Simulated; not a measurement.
CH6AlBOS can be A, `C[O][AlH][BH]S`, or B, `B[O][AlH][CH2]S`.

Program: an electronic-structure code. Geometries: PBE0-D4/def2-TZVP. ΔE: electronic, gas phase. CBS: MP2 limit from def2 TZ/QZ plus the TZ coupled-cluster correction, frozen cores. DFT in def2-TZVPP. B3LYP here is the variant with VWN-RPA as its local correlation; programs differ in this. One conformer a species, not always the lowest.

A:

```xyz
11

C     0.3044   -0.4128   -1.7743
O     0.9036    0.5828   -1.0026
Al    0.9276    0.9666    0.6464
B    -0.2887   -0.1597    1.9713
S    -1.9882   -0.5334    1.6643
H    -0.3991    0.0313   -2.4876
H     1.0636   -0.9527   -2.3499
H    -0.2438   -1.1476   -1.1691
H     1.8454    2.2029    1.0170
H     0.0563   -0.6124    3.0255
H    -2.1810    0.0350    0.4589
```

B:

```xyz
11

B    -2.396    0.944   -0.129
O    -1.081    1.048    0.071
Al    0.585    1.015    0.292
C     1.527   -0.683    0.065
S     0.391   -2.013   -0.365
H    -2.842    1.114   -1.235
H    -3.119    0.693    0.800
H     1.314    2.360    0.672
H     2.287   -0.550   -0.712
H     2.056   -0.906    0.998
H     1.277   -3.021   -0.456
```

Question: Which isomer does CCSD(T)/CBS put lower? Give the gap. (Estimate.)

Answer: Computed: B, by 26.4 kcal/mol.

Question: Give E(B) − E(A) in kcal/mol with B2PLYP, ωB97M-V, CCSD(T)/def2-TZVPP, PBE0-D4, B3LYP, r2SCAN-D4, MP2/def2-TZVPP. (An estimate is asked.)

Answer: The calculation gave: B2PLYP -26.7, ωB97M-V -27.3, CCSD(T)/def2-TZVPP -25.4, PBE0-D4 -23.6, B3LYP -26.0, r2SCAN-D4 -24.8, MP2/def2-TZVPP -27.9. None reverses the order clearly.

Largest T1 diagnostic: 0.015.

In def2-TZVPP, CCSD(T) changes the Hartree–Fock value by +4.4 kcal/mol (the triples alone add +0.8 kcal/mol) and MP2 changes it by +1.8 kcal/mol. From PBE to PBE0 (25 % exact exchange), in def2-TZVPP and without D4, E(B) − E(A) moves by −1.9 kcal/mol.

Wall-clock times of runs on species here (11 atoms): PBE0-D4/def2-TZVPP single point (2 runs), 2.8 to 3.2 s each; r2SCAN-D4/def2-TZVPP single point (2 runs), 4.3 to 5 s each; wB97M-V/def2-TZVPP single point (2 runs), 11 to 12 s each; PBE0-D4/def2-TZVP relaxation (2 runs), 44 to 49 s each; CCSD(T)/def2-TZVPP single point (2 runs), 2 min each. They ran on 4 threads of Arm Neoverse V1 or Arm Neoverse V2. The hosts were shared, so the times are rough. The program was a development build.
